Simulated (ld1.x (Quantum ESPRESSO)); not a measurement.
**Pseudopotential generation for Am (Z = 95): PAW, PBE, fully relativistic.**

Am, PAW, made with ld1.x (Quantum ESPRESSO) 7.5 (PBE, fully relativistic). Core [Xe] 4f14 5d10, reference 5f7 6s2 6p6 6d0 7s0 7p0 (charge +2). Waves: 6s (bound): rcut 1.80, rcutus 2.45 bohr; 7s (bound, empty): rcut 1.80, rcutus 2.45 bohr; 6p (bound): rcut 2.20, rcutus 2.45 bohr; 7p (bound, empty): rcut 2.20, rcutus 2.45 bohr; 6d (bound, empty): rcut 3.15, rcutus 3.60 bohr; 6d channel at -0.35 Ry: rcut 3.15, rcutus 3.60 bohr; 5f (bound): rcut 0.95, rcutus 1.05 bohr; 5f channel at -0.5 Ry: rcut 0.95, rcutus 1.05 bohr. Local part: all-electron potential smoothed inside 1.05 bohr (lloc = -1). Core correction: Bessel-smoothed model core, default radius (core density twice the valence density). Augmentation charge: PSQ, inside the norm-conserving radii.

Open shells are filled in proportion to 2j + 1 (rel_dist='average').

All-electron outer shells of the reference configuration (PBE, scalar-relativistic, ld1.x):

```
shell  level (eV)  outermost node (bohr)  outermost maximum (bohr)
   5p     -246.24                   0.39                      0.67
   5d     -124.67                   0.41                      0.75
   6s      -64.49                   0.73                      1.26
   6p      -36.48                   0.83                      1.52
   5f      -16.05                   0.41                      0.96
   7s      -14.80                   1.64                      3.11
   6d      -13.16                   1.00                      2.24
   7p       -9.77                   2.07                      4.04
```

What the tests gave:

```json
{"Largest excitation error": "-281 meV (all-electron minus pseudo) for 5f6 6s2 6p6 6d0 7s0 7p0, out of 7 test configurations", "Density cutoff estimated by the generator": "638 Ry"}
```

The ghost test of this file was not conclusive.

Generation and tests took about 9.4 s on one core of a shared server CPU.
